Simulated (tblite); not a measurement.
Parent: `[CH3:1]/[C:2]([SiH3:3])=[C:4](\[CH3:5])[Cl:6]`, C4H9ClSi.

Computed geometry: GFN2-xTB, gas phase. One conformer each, not checked by frequencies here.

```json
{"coordinate of the parent": "C1–C2", "value": "1.504 Å"}
{"coordinate of the parent": "C2–Si3", "value": "1.892 Å"}
{"coordinate of the parent": "C2=C4", "value": "1.329 Å"}
{"coordinate of the parent": "C4–C5", "value": "1.492 Å"}
{"coordinate of the parent": "C4–Cl6", "value": "1.742 Å"}
{"coordinate of the parent": "C1–C2–Si3", "value": "120.1°"}
{"coordinate of the parent": "C1–C2–C4", "value": "120.6°"}
{"coordinate of the parent": "Si3–C2–C4", "value": "119.3°"}
{"coordinate of the parent": "C2–C4–C5", "value": "129.1°"}
{"coordinate of the parent": "C2–C4–Cl6", "value": "117.9°"}
{"coordinate of the parent": "C5–C4–Cl6", "value": "113.0°"}
```

Q: How does the shared frame change in `[CH:1]#[C:2][CH2:3]/[C:4]([Cl:5])=[C:6](/[CH3:7])[SiH3:8]` with C2–C3–C4–Cl5 83°, C6H9ClSi? Atoms pair as C1 = C7, C2 = C6, Si3 = Si8, C4 = C4, C5 = C3, Cl6 = Cl5 (parent first).

A: 
```tsv
parent	relative	value in the relative	change
C1–C2	C7–C6	1.499 Å	-0.005
C2–Si3	C6–Si8	1.894 Å	+0.002
C2=C4	C6=C4	1.327 Å	-0.002
C4–C5	C4–C3	1.504 Å	+0.012
C4–Cl6	C4–Cl5	1.752 Å	+0.010
C1–C2–Si3	C7–C6–Si8	116.0°	-4.1
C1–C2–C4	C7–C6–C4	122.9°	+2.3
Si3–C2–C4	Si8–C6–C4	121.2°	+1.9
C2–C4–C5	C6–C4–C3	125.6°	-3.5
C2–C4–Cl6	C6–C4–Cl5	122.3°	+4.4
C5–C4–Cl6	C3–C4–Cl5	112.0°	-1.0
```

Of the parent's bonds, C4–C5 changes most (+0.012 Å). Bonds of the relative outside the shared frame: C1≡C2 1.196, C2–C3 1.451 Å.

Q: How does the shared frame change in `[CH3:1]/[C:2]([SiH3:3])=[C:4](/[Cl:5])[CH2:6][CH:7]([CH3:8])[CH3:9]` with C2–C4–C6–C7 -107°, C4–C6–C7–C8 63°, C7H15ClSi? Atoms pair as C1 = C1, C2 = C2, Si3 = Si3, C4 = C4, C5 = C6, Cl6 = Cl5 (parent first).

A: 
```csv
parent,relative,value in the relative,change
C1–C2,C1–C2,1.499 Å,-0.005
C2–Si3,C2–Si3,1.894 Å,+0.002
C2=C4,C2=C4,1.329 Å,0.000
C4–C5,C4–C6,1.495 Å,+0.003
C4–Cl6,C4–Cl5,1.746 Å,+0.004
C1–C2–Si3,C1–C2–Si3,117.2°,-2.9
C1–C2–C4,C1–C2–C4,123.2°,+2.6
Si3–C2–C4,Si3–C2–C4,119.5°,+0.2
C2–C4–C5,C2–C4–C6,130.8°,+1.7
C2–C4–Cl6,C2–C4–Cl5,116.9°,-1.0
C5–C4–Cl6,C6–C4–Cl5,112.4°,-0.6
```

Of the parent's bonds, C1–C2 and C4–Cl6 change most and about equally (-0.005 to +0.004 Å). Bonds of the relative outside the shared frame: C6–C7 1.539, C7–C8 1.526, C7–C9 1.526 Å.

Q: How does the shared frame change in `[CH3:1]/[C:2]([SiH3:3])=[C:4](/[Cl:5])[CH2:6][C:7]([F:8])([F:9])[F:10]` with C2–C4–C6–C7 -89°, C5H8ClF3Si? Atoms pair as C1 = C1, C2 = C2, Si3 = Si3, C4 = C4, C5 = C6, Cl6 = Cl5 (parent first).

A: 
| parent | relative | value in the relative | change |
| --- | --- | --- | --- |
| C1–C2 | C1–C2 | 1.496 Å | -0.008 |
| C2–Si3 | C2–Si3 | 1.900 Å | +0.008 |
| C2=C4 | C2=C4 | 1.327 Å | -0.002 |
| C4–C5 | C4–C6 | 1.506 Å | +0.014 |
| C4–Cl6 | C4–Cl5 | 1.741 Å | -0.001 |
| C1–C2–Si3 | C1–C2–Si3 | 117.7° | -2.4 |
| C1–C2–C4 | C1–C2–C4 | 123.4° | +2.8 |
| Si3–C2–C4 | Si3–C2–C4 | 118.9° | -0.4 |
| C2–C4–C5 | C2–C4–C6 | 128.6° | -0.5 |
| C2–C4–Cl6 | C2–C4–Cl5 | 118.5° | +0.6 |
| C5–C4–Cl6 | C6–C4–Cl5 | 112.9° | -0.1 |

Of the parent's bonds, C4–C5 changes most (+0.014 Å). Bonds of the relative outside the shared frame: C6–C7 1.521, C7–F8 1.342, C7–F9 1.336, C7–F10 1.345 Å.

Q: How does the shared frame change in `[CH3:1]/[C:2]([SiH3:3])=[C:4](/[Cl:5])[CH2:6][CH:7]([Cl:8])[Cl:9]` with C2–C4–C6–C7 111°, C4–C6–C7–Cl8 -62°, C5H9Cl3Si? Atoms pair as C1 = C1, C2 = C2, Si3 = Si3, C4 = C4, C5 = C6, Cl6 = Cl5 (parent first).

A: 
```csv
parent,relative,value in the relative,change
C1–C2,C1–C2,1.502 Å,-0.002
C2–Si3,C2–Si3,1.897 Å,+0.005
C2=C4,C2=C4,1.328 Å,-0.001
C4–C5,C4–C6,1.501 Å,+0.009
C4–Cl6,C4–Cl5,1.741 Å,-0.001
C1–C2–Si3,C1–C2–Si3,120.0°,-0.1
C1–C2–C4,C1–C2–C4,121.0°,+0.4
Si3–C2–C4,Si3–C2–C4,119.1°,-0.2
C2–C4–C5,C2–C4–C6,128.7°,-0.4
C2–C4–Cl6,C2–C4–Cl5,118.6°,+0.7
C5–C4–Cl6,C6–C4–Cl5,112.7°,-0.3
```

Of the parent's bonds, C4–C5 changes most (+0.009 Å). Bonds of the relative outside the shared frame: C6–C7 1.522, C7–Cl8 1.779, C7–Cl9 1.779 Å.

Run times: 5 timed runs behind this (GFN2-xTB geometry optimisation; inputs of 15 to 24 atoms) took 0.43 to 1.7 s of wall time each (median 1.1 s), on one thread of Arm Neoverse N1 or Arm Neoverse V2. The hosts were shared with other jobs.
